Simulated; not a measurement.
The same atomization along the group B, Al, Ga, In.

Gas-phase electronic energies from the program, PBE0-D4/def2-TZVP geometries. CCSD(T)/CBS adds triple-zeta CCSD(T) − MP2 to the extrapolated MP2 energy (def2 sets, frozen cores). This one scheme is used for every species, atoms too. Functionals use def2-TZVPP. Open shells (•) are unrestricted, without spin–orbit coupling. Spin–orbit coupling would lower the free atoms: a little for Al, B, C, Cl; clearly for Ga; strongly for In. Elements past krypton have def2 core potentials. For Ga, In outer-core shells are correlated without core-valence functions, so the limit isn't a true one: a few kJ/mol of doubt a bond, and 10 to 20 or more in all where bonds break to atoms. Scalar relativity is left out up to krypton.

```
                                       reaction  ωB97X-V (kJ/mol)  PBE-D4 (kJ/mol)
            `CB(Cl)Cl` → B• + C• + 2 Cl• + 3 H•              2608             2665
`[CH3][Al]([Cl])[Cl]` → Al• + C• + 2 Cl• + 3 H•              2462             2471
`[CH3][Ga]([Cl])[Cl]` → Ga• + C• + 2 Cl• + 3 H•              2313             2326
`[CH3][In]([Cl])[Cl]` → In• + C• + 2 Cl• + 3 H•              2205             2213
```

(1) Give the CCSD(T)/CBS values in the same order. (Estimate.)

Largest T1 diagnostic: 0.018, for Al•.

Results:

(1) The program gave: 2593, 2461, 2312, 2204 kJ/mol.

For atomizations the MP2-based limit and the directly extrapolated one differ by several kJ/mol either way, and by 10 to 25 for some Ge, Se and Sn compounds, so smaller differences from it don't rank the levels.

Wall-clock times of runs on species here (7 atoms): PBE-D4/def2-TZVPP single point (4 runs), 1.4 to 2.3 s each; wB97X-V/def2-TZVPP single point (4 runs), 4.3 to 7.5 s each; PBE0-D4/def2-TZVP relaxation (4 runs), 8.5 to 51 s each; PBE0-D4/def2-TZVP vibrational analysis (4 runs), 49 s to 1.7 min each. They ran on 4 threads of Arm Neoverse V1 or Arm Neoverse V2. The hosts were shared, and the program was a development build.
